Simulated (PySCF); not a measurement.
# Solvent effects on NMR parameters

Numbering as in the mapped SMILES `[CH2:1]=[CH:2]/[CH:3]=[CH:4]/[CH:5]=[CH:6]/[O:7][CH:8]=[O:9]`; H(Xn) means a hydrogen on atom n. Ha(C1) is cis to C3; Hb(C1) is trans to C3.

GIAO PBE0/pcSseg-1 in PySCF 2.14.0 with density-fitted response routines on one PBE0-D3(BJ)/def2-SVP conformer, non-relativistic, equivalent nuclei averaged. Solvents enter as an IEF-PCM continuum (cyclohexane with ε = 2.0, dimethylsulfoxide with ε = 46.8) around the gas-phase geometry. Shifts are referred to TMS computed in the same medium.

In cyclohexane, δ in ppm: C8 161.1, C2 145.7, C6 144.6, C3 142.3, C4 136.1, C1 126.5, C5 122.7, H(C6) 7.96, H(C8) 7.82, H(C2) 6.57, H(C3) 6.40, H(C5) 6.33, H(C4) 6.30, Ha(C1) 5.57. Dipole moment 1.68 D.

Q: How does each δ change in the more polar medium?

A: 
```tsv
atoms	environment	Δδ, dimethylsulfoxide
C8	ester carbonyl carbon	+2.8
C2	alkene CH	+0.9
C6	alkene carbon bearing oxygen	+1.2
C3	alkene CH	+0.6
C4	alkene CH	+1.4
C1	terminal =CH2 carbon	+1.1
C5	β carbon of an enol-ether or enamine type C=C	+0.4
H(C6)	hydrogen on an alkene carbon bearing oxygen	+0.07
H(C8)	hydrogen on an ester carbonyl carbon	+0.13
H(C2)	hydrogen on an alkene CH	+0.12
H(C3)	hydrogen on an alkene CH	+0.14
H(C5)	hydrogen on a β carbon of an enol-ether or enamine type C=C	+0.12
H(C4)	hydrogen on an alkene CH	+0.17
Ha(C1)	hydrogen on a terminal =CH2 carbon	+0.11
```

Changes are relative to cyclohexane. The dipole moment becomes 1.84 D in dimethylsulfoxide.

Q: Which nuclei move most (in ppm), and what does the model miss?

A: C8 (ester carbonyl carbon, +2.8 ppm) in dimethylsulfoxide. A continuum only polarises the solute; specific hydrogen bonds, the anisotropy of aromatic solvents and changes of geometry or conformer are outside it.

Timing: of two timed runs behind this (PBE0/pcSseg-1 NMR shielding; inputs of 17 atoms), the shorter needed 80 s of wall time and the longer 86 s, on one thread (processor not recorded).
